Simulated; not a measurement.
Reactions of `NC(O)N[SiH3]`.

Computed with an electronic-structure code on PBE0-D4/def2-TZVP structures; ΔE is electronic, products minus reactants. CBS: MP2 limit from def2 TZ/QZ plus the TZ coupled-cluster correction, frozen cores. This one scheme is used for every species, atoms too. Open shells (•) are unrestricted, without spin–orbit coupling. Spin–orbit coupling would lower the free atoms: a little for C, O, Si. Each species was taken in one conformer, which may not be the lowest.

```csv
reaction,CCSD/CBS(def2) (kJ/mol)
`NC(O)N[SiH3]` → `NC(N)O` + `[SiH2]`,278
`NC(O)N[SiH3]` + `OBN[SiH3]` → `OBN([SiH3])[SiH3]` + `NC(N)O`,-2
`NC(O)N[SiH3]` → C• + 8 H• + 2 N• + O• + Si•,4468
`NC(O)N[SiH3]` + `C=NC(=C)F` → `C=N/C(F)=C/[SiH3]` + `NC(N)O`,43
`NC(O)N[SiH3]` + `CNC` → `CN(C)[SiH3]` + `NC(N)O`,3
`NC(O)N[SiH3]` + H₂ → `NCN[SiH3]` + H₂O,-64
`NC(O)N[SiH3]` + SiH₄ → `NC([SiH3])N[SiH3]` + H₂O,-9
`NC(O)N[SiH3]` + H₂ → `OCN[SiH3]` + NH₃,-61
`NC(O)N[SiH3]` + CH₃NH₂ → `CNC(N)O` + `N[SiH3]`,-14
`NC(O)N[SiH3]` + H₂O → `OC(O)N[SiH3]` + NH₃,0
```

Task: Give the CCSD(T)/CBS values in the same order. (Best estimate.)

Result: Computed: 282, -3, 4536, 42, 2, -60, -11, -56, -14, 0 kJ/mol.

Largest T1 diagnostic: 0.014, for `[SiH2]`.

Wall times of runs on species here: PBE0-D4/def2-TZVP vibrational analysis (14 runs), 0.15 s to 3.2 min each. They ran on 2 to 4 threads of various AMD EPYC, Arm Neoverse and Intel Xeon processors (where recorded). Some shared hosts; development build.
